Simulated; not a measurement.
Reactions of C2H10OSi3 (`C=C[Si](O)([SiH3])[SiH3]`).

Gas-phase electronic energies from the program, PBE0-D4/def2-TZVP geometries. CBS: MP2 limit from def2 TZ/QZ plus the TZ coupled-cluster correction, frozen cores. This one scheme is used for every species, atoms too. Open shells (•) are unrestricted, without spin–orbit coupling. Spin–orbit coupling would lower the free atoms: a little for C, O, Si. One conformer a species, not always the lowest.

Task: Order these by ΔE at CCSD(T)/CBS, lowest first. (An estimate is asked.)
A. `C=C[Si](O)([SiH3])[SiH3]` + `N[SiH](O)[SiH2][SiH3]` → `C=C[Si](N)([SiH3])[SiH3]` + `O[SiH](O)[SiH2][SiH3]`
B. `C=C[Si](O)([SiH3])[SiH3]` + H₂ → `C=C[SiH]([SiH3])[SiH3]` + H₂O
C. `C=C[Si](O)([SiH3])[SiH3]` + `[OH][AlH][SH]` → `O[Si]([SiH3])([SiH3])S` + `C=[CH][AlH][OH]`
D. `C=C[Si](O)([SiH3])[SiH3]` + NH₃ → `N[Si](O)([SiH3])[SiH3]` + `C=C`
E. `C=C[Si](O)([SiH3])[SiH3]` + HCl → `O[Si]([SiH3])([SiH3])Cl` + `C=C`
F. `C=C[Si](O)([SiH3])[SiH3]` + H₂S → `O[Si]([SiH3])([SiH3])S` + `C=C`
G. `C=C[Si](O)([SiH3])[SiH3]` → 2 C• + 10 H• + O• + 3 Si•

Result: E (-102.8 kJ/mol), F (-66.8 kJ/mol), D (-50.0 kJ/mol), A (-6.1 kJ/mol), C (+41.9 kJ/mol), B (+56.2 kJ/mol), G (+5585.5 kJ/mol).

Largest T1 diagnostic: 0.013, for `O[Si]([SiH3])([SiH3])S`.

Wall-clock times of runs on species here: PBE0-D4/def2-TZVP relaxation (16 runs), 0.15 to 96 s each. They ran on 2 to 4 threads of various AMD EPYC, Arm Neoverse and Intel Xeon processors (where recorded), plus one NVIDIA H100 GPU for 6 of the runs. Some shared hosts and GPUs; development build.
